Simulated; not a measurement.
Program: an electronic-structure code. Geometries: PBE0-D4/def2-TZVP. ΔE: electronic, gas phase. CCSD(T)/CBS is the MP2 limit (def2-TZVPP, def2-QZVPP) plus CCSD(T) − MP2 in def2-TZVPP, frozen cores. This one scheme is used for every species. DFT in def2-TZVPP. Each species was taken in one conformer, which may not be the lowest.

`C=C[SiH2][SiH2]O` + `BS` → `BSC=C` + `O[SiH2][SiH3]`  (substitution at a C–Si bond)

`C=C[SiH2][SiH2]O`:

Cartesian coordinates in Å:
```
C 1.701 -1.301 1.437
C 1.312 -0.199 0.802
Si 0.531 -0.206 -0.888
Si -1.677 0.566 -0.769
O -1.603 2.064 -0.065
H 1.606 -2.285 0.987
H 2.131 -1.270 2.435
H 1.429 0.759 1.308
H 0.532 -1.599 -1.418
H 1.294 0.664 -1.827
H -2.520 -0.362 0.042
H -2.307 0.640 -2.122
H -2.429 2.528 0.079
```

`BS`:

Z-matrix (Å, degrees):
```
B
S 1 1.765
H 1 1.192 2 115.8
H 1 1.190 2 121.4 3 -180.0
H 2 1.344 1 99.2 3 180.0
```

`BSC=C`:

```xyz
9

B     0.420   -2.025   -0.411
S     0.333   -0.399   -1.068
C    -0.163    0.606    0.284
C    -0.344    1.913    0.166
H     0.165   -2.234    0.735
H     0.745   -2.879   -1.174
H    -0.310    0.081    1.221
H    -0.195    2.432   -0.774
H    -0.650    2.504    1.021
```

`O[SiH2][SiH3]`:

Cartesian coordinates in Å:
```
O 0.023 -0.408 -2.031
Si -0.071 -0.914 -0.459
Si 0.215 0.846 1.067
H -0.600 0.260 -2.319
H -1.380 -1.574 -0.179
H 1.007 -1.922 -0.303
H 0.068 0.342 2.460
H -0.818 1.895 0.839
H 1.556 1.476 0.925
```

```csv
level,ΔE (eV)
PBE-D4,0.22
ωB97M-V,0.32
PBE0,0.25
SCS-MP2/def2-TZVPP,0.32
MP2/def2-QZVPP,0.31
SCS-MP2/def2-QZVPP,0.31
MP2/CBS(def2),0.30
CCSD/CBS(def2),0.34
```

Question: What does CCSD(T)/CBS give? (Estimate.)

Answer: Computed: +0.32 eV. The listed levels differ from it by -0.10, 0.00, -0.07, 0.00, -0.01, -0.01, -0.02, 0.02 eV.

Largest T1 diagnostic among the species: 0.015.

In def2-TZVPP, CCSD(T) changes the Hartree–Fock value by −0.05 eV (the triples alone add −0.02 eV) and MP2 changes it by −0.07 eV. From PBE to PBE0 (25 % exact exchange), in def2-TZVPP and without D4, ΔE moves by +0.05 eV.

CCSD(T)/CBS has its own doubt, a few kJ/mol and more with outer-core shells, so smaller differences from it don't rank the levels.

Wall times of runs on species here (5 to 13 atoms): PBE-D4/def2-TZVPP single point (4 runs), 0.66 to 2.3 s each on 2 to 4 threads; B97M-V/def2-TZVPP single point (3 runs), 1.9 to 7.5 s each on 2 threads; wB97M-V/def2-TZVPP single point (4 runs), 2.1 to 9 s each on 2 to 4 threads; MP2/def2-QZVPP single point (3 runs), 11 to 18 s each on 2 to 4 threads; PBE0-D4/def2-TZVP relaxation (4 runs), 4.1 to 30 s each on 2 to 4 threads; PBE0-D4/def2-TZVP vibrational analysis (3 runs), 8 s to 1.8 min each on 2 threads. They ran on various AMD EPYC and Intel Xeon processors (where recorded). Some hosts were shared with other jobs. The program was a development build.
